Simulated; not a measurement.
Species: Ru+. Configuration: [Kr] 4d7. Calculated with a radial shooting solver on a logarithmic mesh with Libxc functionals: scalar-relativistic Kohn-Sham, r2SCAN, spin-polarised, spherical densities, finite nucleus; open shells are filled with parallel spins first (spin-orbit coupling, left out, can overturn this in heavy ions); meta-GGA in the generalised Kohn-Sham scheme; Fermi nuclear charge, rms radius 4.4809 fm.

Local quantities along the radius. ELF = 1/(1 + alpha^2) is the electron localisation function; alpha = (tau - tau_W)/tau_unif compares the Pauli kinetic energy density with that of the uniform gas (summed over spins); 4 pi r^2 rho is in e/bohr; r v_xc is r times the local exchange-correlation potential of spin up (hartree bohr, multiplicative part alone). tau is taken from the large components.

r (bohr),ELF,alpha,4 pi r^2 rho,r v_xc
0.002957,0.999,0.02428,6.436,-0.1681
0.003388,0.999,0.02536,8.017,-0.1846
0.003882,0.999,0.02674,9.931,-0.2031
0.004447,0.999,0.02851,12.22,-0.2236
0.005095,0.999,0.03075,14.94,-0.2462
0.005837,0.999,0.03361,18.11,-0.2709
0.006688,0.999,0.03728,21.74,-0.2978
0.007662,0.998,0.04205,25.82,-0.3269
0.008778,0.998,0.04830,30.29,-0.3580
0.01006,0.997,0.05666,35.04,-0.3910
0.01152,0.995,0.06802,39.90,-0.4258
0.0132,0.993,0.08382,44.63,-0.4620
0.01512,0.989,0.1063,48.92,-0.4996
0.01733,0.981,0.1391,52.44,-0.5387
0.01985,0.966,0.1879,54.85,-0.5793
0.02274,0.936,0.2624,55.92,-0.6205
0.02606,0.876,0.3767,55.56,-0.6553
0.02985,0.768,0.5500,53.94,-0.6616
0.0342,0.611,0.7982,51.54,-0.6145
0.03918,0.449,1.107,49.13,-0.5634
0.04489,0.341,1.389,47.69,-0.5874
0.05143,0.309,1.496,48.11,-0.6756
0.05892,0.352,1.357,50.89,-0.6965
0.06751,0.462,1.079,55.86,-0.7943
0.07734,0.600,0.8164,61.92,-0.9187
0.08932,0.714,0.6331,67.49,-1.002
0.1023,0.764,0.5556,69.88,-1.044
0.1172,0.755,0.5692,68.12,-1.073
0.1343,0.674,0.6955,62.39,-1.076
0.1539,0.512,0.9761,54.61,-0.9916
0.1763,0.347,1.371,47.80,-0.9440
0.202,0.290,1.566,44.72,-0.9431
0.2314,0.366,1.317,46.29,-1.050
0.2651,0.539,0.9244,50.73,-1.281
0.3038,0.694,0.6648,54.28,-1.408
0.348,0.768,0.5502,53.39,-1.436
0.3987,0.770,0.5472,46.80,-1.409
0.4568,0.687,0.6748,36.25,-1.349
0.5233,0.474,1.053,25.33,-1.065
0.5996,0.237,1.796,17.38,-0.9613
0.6869,0.182,2.123,13.73,-1.075
0.787,0.339,1.396,13.38,-1.105
0.9017,0.615,0.7921,14.15,-1.330
1.033,0.745,0.5847,14.11,-1.401
1.184,0.755,0.5694,12.61,-1.375
1.356,0.698,0.6582,10.07,-1.358
1.553,0.588,0.8364,7.299,-1.286
1.78,0.446,1.115,4.893,-1.160
2.039,0.306,1.506,3.092,-0.9754
2.336,0.195,2.030,1.860,-0.8057
2.676,0.118,2.735,1.066,-0.6938
3.066,0.065,3.778,0.5728,-0.5743
3.513,0.032,5.513,0.2826,-0.4841
4.025,0.013,8.708,0.1249,-0.3917
4.611,0.004,15.13,0.04822,-0.2992
5.283,0.001,29.22,0.01591,-0.2115
6.053,0.000,63.39,0.004391,-0.1353

On this mesh the ELF has minima near r = 0.051, 0.20, 0.69 bohr, which separate the shells, and maxima near 0.10 (0.76), 0.40 (0.77), 1.2 (0.76).

Self-consistent cycle (total energy in hartree, residual of the potential): 1: -4528.437747, 4e+00; 2: -4530.454870, 2e+00; 3: -4531.034141, 8e-01; 4: -4531.090576, 3e-01; 5: -4531.110671, 6e-03; 6: -4531.110614, 3e-03; 7: -4531.110613, 1e-03; 8: -4531.110613, 5e-05; 9: -4531.110612, 1e-05; 10: -4531.110612, 8e-06; 11: -4531.110612, 3e-06.

The calculation behind this took 0.18 s (wall time) on one thread (processor not recorded).
